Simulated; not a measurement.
Program: an electronic-structure code. Geometries: PBE0-D4/def2-TZVP. ΔE: electronic, gas phase. CBS: MP2 limit from def2 TZ/QZ plus the TZ coupled-cluster correction, frozen cores. This one scheme is used for every species. Each species was taken in one conformer, which may not be the lowest.

Reaction (ligand exchange at a B–C bond): `BCB(O)F` + CH₃SH → `CSB(O)F` + `BC`

`BCB(O)F`:

Cartesian coordinates in Å:
```
B 1.265 -0.600 -0.136
C 0.419 0.683 0.014
B -1.079 0.272 -0.288
O -1.840 -0.500 0.520
F -1.661 0.685 -1.408
H 1.273 -1.418 0.742
H 1.875 -0.837 -1.138
H 0.703 1.489 -0.664
H 0.425 1.032 1.054
H -1.380 -0.806 1.304
```

CH₃SH:

Z-matrix (Å, degrees):
```
C
S 1 1.806
H 1 1.089 2 111.5
H 1 1.089 2 111.5 3 -123.8
H 1 1.090 2 106.2 3 118.1
H 2 1.342 1 97.1 3 61.9
```

`CSB(O)F`:

```xyz
9

C     0.601    1.326    0.385
S     0.270   -0.168    1.352
B    -0.448   -1.239    0.097
O    -0.611   -0.835   -1.185
F    -0.825   -2.467    0.466
H     1.038    2.051    1.070
H     1.303    1.117   -0.419
H    -0.322    1.729   -0.028
H    -1.006   -1.514   -1.739
```

`BC`:

Z-matrix (Å, degrees):
```
C
B 1 1.548
H 1 1.091 2 115.2
H 1 1.105 2 103.3 3 -114.8
H 1 1.091 2 115.2 3 130.4
H 2 1.199 1 120.9 3 -157.0
H 2 1.199 1 120.9 3 26.7
```

```
  species  CCSD(T)/CBS(def2) energy (Eh)
`BCB(O)F`                     -265.72913
    CH₃SH                     -438.22835
`CSB(O)F`                     -638.14232
     `BC`                      -65.83255
```

Work out ΔE.

ΔE = (-638.14232) + (-65.83255) − (-265.72913) − (-438.22835) = -0.01739 Eh = -10.9 kcal/mol.

Largest T1 diagnostic among the species: 0.013.

Leaving LDA and LC-ωPBE aside and taking each functional with its dispersion term where it has one, the values, not all of them listed here, spread over 1.2 kcal/mol, from B97M-V to ωB97M-V.

Wall times of runs on species here (6 to 10 atoms): PBE0-D4/def2-TZVP relaxation (4 runs), 2.7 to 53 s each; PBE0-D4/def2-TZVP vibrational analysis (4 runs), 7.5 s to 3 min each. They ran on 2 to 4 threads of various Arm Neoverse and Intel Xeon processors (where recorded). Some hosts were shared with other jobs. The program was a development build.
